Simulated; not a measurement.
Gas-phase electronic energies from the program, PBE0-D4/def2-TZVP geometries. CCSD(T)/CBS is the MP2 limit (def2-TZVPP, def2-QZVPP) plus CCSD(T) − MP2 in def2-TZVPP, frozen cores. DFT in def2-TZVPP. B3LYP here is the variant with VWN-RPA as its local correlation; programs differ in this. For Ge outer-core shells are correlated without core-valence functions, which leaves a few kJ/mol of doubt a bond. Scalar relativity is left out up to krypton. One conformer a species, not always the lowest.

Reaction (ligand exchange at the Si–N bond): `CC[N]([GeH3])[SiH2]Cl` + `CO[SiH](O)F` → `CO[SiH](F)O[SiH2]Cl` + `CC[NH][GeH3]`

```
             level  ΔE (kJ/mol)  difference from CCSD(T)/CBS
           PBE0-D4        -37.0                          1.9
          B3LYP-D4        -42.7                         -3.8
           ωB97X-V        -41.0                         -2.1
           ωB97M-V        -39.1                         -0.2
            B2PLYP        -45.5                         -6.6
               PBE        -38.7                          0.2
            r2SCAN        -43.2                         -4.3
              PBE0        -41.3                         -2.4
     HF/def2-TZVPP        -64.1                        -25.2
    MP2/def2-TZVPP        -34.4                          4.5
CCSD(T)/def2-TZVPP        -38.0                          0.9
     HF/def2-QZVPP        -65.9                        -27.0
    MP2/def2-QZVPP        -35.6                          3.3
      HF/CBS(def2)        -66.2                        -27.3
     MP2/CBS(def2)        -35.4                          3.5
    CCSD/CBS(def2)        -43.1                         -4.2
       CCSD(T)/CBS        -38.9                            0
```

Largest T1 diagnostic among the species: 0.011.

In def2-TZVPP, CCSD(T) changes the Hartree–Fock value by +26.1 kJ/mol (the triples alone add +4.2 kJ/mol) and MP2 changes it by +29.7 kJ/mol. The D4 term adds +8.2 kJ/mol with B3LYP and +4.3 kJ/mol with PBE0; it sums over pairs of atoms, weighted by their polarisabilities, and B3LYP, whose exchange is more repulsive, gets the larger term.

CCSD(T)/CBS has its own doubt, a few kJ/mol and more with outer-core shells, so smaller differences from it don't rank the levels.

Wall-clock times of runs on species here (10 to 16 atoms): PBE0-D4/def2-TZVPP single point (4 runs), 1.9 to 4.8 s each on 2 to 4 threads, plus one NVIDIA H100 GPU for 2 of the runs; MP2/def2-QZVPP single point (4 runs), 3.7 to 16 s each on 2 to 4 threads, plus one NVIDIA H100 GPU for 3 of the runs; wB97M-V/def2-TZVPP single point (4 runs), 3.1 to 16 s each on 2 to 4 threads, plus one NVIDIA H100 GPU for 2 of the runs; PBE0-D4/def2-TZVP vibrational analysis (3 runs), 75 s to 1.8 min each on 2 to 4 threads, plus one NVIDIA H100 GPU for 2 of the runs. The processor was AMD EPYC 7R13 (where recorded). Some hosts and some GPUs were shared with other jobs. The program was a development build.
